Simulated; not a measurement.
Reactions of CH$_{6}$BNZn, SMILES `B[N](C)[ZnH]`.

Program: an electronic-structure code. Geometries: PBE0-D4/def2-TZVP. ΔE: electronic, gas phase. CCSD(T)/CBS is the MP2 limit (def2-TZVPP, def2-QZVPP) plus CCSD(T) − MP2 in def2-TZVPP, frozen cores. This one scheme is used for every species. Functionals use def2-TZVPP. For Ga outer-core shells are correlated without core-valence functions, which leaves a few kJ/mol of doubt a bond. Scalar relativity is left out up to krypton. Each species was taken in one conformer, which may not be the lowest. Close contacts that the SMILES don't draw, and that count in the energies: H···Al 2.01 Å in `B[CH](B)[AlH2]`.

```
                                                         reaction  ωB97X-V (kJ/mol)  CCSD(T)/CBS(def2) (kJ/mol)
            `B[N](C)[ZnH]` + `C=C=NC` → `BN=C=C` + `C[N](C)[ZnH]`                47                          48
`B[N](C)[ZnH]` + `B[CH2][AlH2]` → `B[CH](B)[AlH2]` + `C[NH][ZnH]`               103                         103
 `B[N](C)[ZnH]` + `C#CB[SiH2]C` → `C#C[BH][ZnH]` + `BN(C)[SiH2]C`               -20                         -19
                `B[N](C)[ZnH]` + `C#CC` → `C#[C][ZnH]` + `BN(C)C`                11                          14
         `B[N](C)[ZnH]` + `N=C(F)S` → `B/N=C(/F)S` + `C[NH][ZnH]`                47                          53
         `B[N](C)[ZnH]` + `[SH][GaH2]` → `[ZnH][S][GaH2]` + `BNC`               -89                         -91
                       `B[N](C)[ZnH]` + H₂O → `BO` + `C[NH][ZnH]`                15                          24
                      `B[N](C)[ZnH]` + NH₃ → `[NH2][ZnH]` + `BNC`                -3                           1
           `B[N](C)[ZnH]` + `N[SiH3]` → `BN[SiH3]` + `C[NH][ZnH]`                20                          23
                     `B[N](C)[ZnH]` + CH₃SH → `C[S][ZnH]` + `BNC`               -67                         -67
```

Largest T1 diagnostic: 0.017, for `BN=C=C`.

Wall-clock times of runs on species here (3 to 15 atoms): PBE0-D4/def2-TZVPP single point (26 runs), 0.2 to 6 s each; wB97X-V/def2-TZVPP single point (26 runs), 0.5 to 17 s each; PBE0-D4/def2-TZVP relaxation (26 runs), 0.8 to 44 s each; MP2/def2-QZVPP single point (12 runs), 4.6 to 55 s each; CCSD(T)/def2-QZVPP single point (5 runs), 1.4 to 49 s each; PBE0-D4/def2-TZVP vibrational analysis (23 runs), 0.8 s to 5 min each. They ran on 2 to 4 threads of various AMD EPYC, Arm Neoverse and Intel Xeon processors (where recorded). Some hosts were shared, so the times are rough. The program was a development build.
